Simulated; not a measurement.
Reactions of CH$_{7}$FSiSn (`C[SiH2][SnH2][F]`).

Gas-phase electronic energies from the program, PBE0-D4/def2-TZVP geometries. CCSD(T)/CBS adds triple-zeta CCSD(T) − MP2 to the extrapolated MP2 energy (def2 sets, frozen cores). This one scheme is used for every species. DFT in def2-TZVPP. B3LYP here is the variant with VWN-RPA as its local correlation; programs differ in this. Open shells (•) are unrestricted, without spin–orbit coupling. Elements past krypton have def2 core potentials. For As, Br, Se, Sn outer-core shells are correlated without core-valence functions, which leaves a few kJ/mol of doubt a bond. Scalar relativity is left out up to krypton. Each species was taken in one conformer, which may not be the lowest.

```
                                                     reaction  B2PLYP (kJ/mol)  PBE0-D4 (kJ/mol)  CCSD/CBS(def2) (kJ/mol)  B3LYP-D4 (kJ/mol)
               `C[SiH2][SnH2][F]` → `C[SiH2]`• + `[F][SnH2]`•              275               282                      297                274
  `C[SiH2][SnH2][F]` + `FCBr` → `C[SiH2]C(F)Br` + `[F][SnH3]`               42                47                       43                 42
        `C[SiH2][SnH2][F]` + `CF` → `FC[SiH2][SnH2][F]` + CH₄               19                19                       21                 17
        `C[SiH2][SnH2][F]` + CH₄ → `C[SiH2][SnH2][CH3]` + H–F               91                79                       79                 93
             `C[SiH2][SnH2][F]` → `[CH3][SnH2][F]` + `[SiH2]`              266               292                      266                271
 `C[SiH2][SnH2][F]` + `C[SeH]` → `C[SiH2][Se]C` + `[F][SnH3]`              -33               -31                      -33                -31
`C[SiH2][SnH2][F]` + `[AsH3]` → `[F][SnH2][AsH2]` + `C[SiH3]`              -33               -27                      -32                -31
         `C[SiH2][SnH2][F]` + H₂S → `C[SiH2][SnH2][SH]` + H–F                0               -14                       -9                 -1
`C[SiH2][SnH2][F]` + `N=C=O` → `O=C=[N][SnH2][F]` + `C[SiH3]`              -27               -10                      -26                -18
      `C[SiH2][SnH2][F]` + `CBS` → `CBS[SiH2]C` + `[F][SnH3]`              -26               -24                      -25                -24
```

Problem. Give the CCSD(T)/CBS values in the same order. (An estimate is asked.)

Solution. Computed: 303, 41, 20, 76, 270, -34, -32, -12, -24, -26 kJ/mol.

Largest T1 diagnostic: 0.018, for `N=C=O`.

Wall times of runs on species here (2 to 14 atoms): PBE0-D4/def2-TZVPP single point (24 runs), 0.15 to 6.5 s each on 2 to 4 threads, plus one NVIDIA H100 GPU for one of the runs; B3LYP-D4/def2-TZVPP single point (24 runs), 0.25 to 10 s each on 2 to 4 threads, plus one NVIDIA H100 GPU for one of the runs; CCSD(T)/def2-TZVPP single point (24 runs), 0.25 s to 12 min each on 2 to 4 threads, plus one NVIDIA H100 GPU for 3 of the runs; PBE0-D4/def2-TZVP relaxation (24 runs), 0.6 s to 1.7 min each on 2 to 4 threads, plus one NVIDIA H100 GPU for 3 of the runs; PBE0-D4/def2-TZVP vibrational analysis (19 runs), 0.9 s to 4.5 min each on 2 to 4 threads. They ran on various AMD EPYC, Arm Neoverse and Intel Xeon processors (where recorded). Some hosts and some GPUs were shared, and the program was a development build.
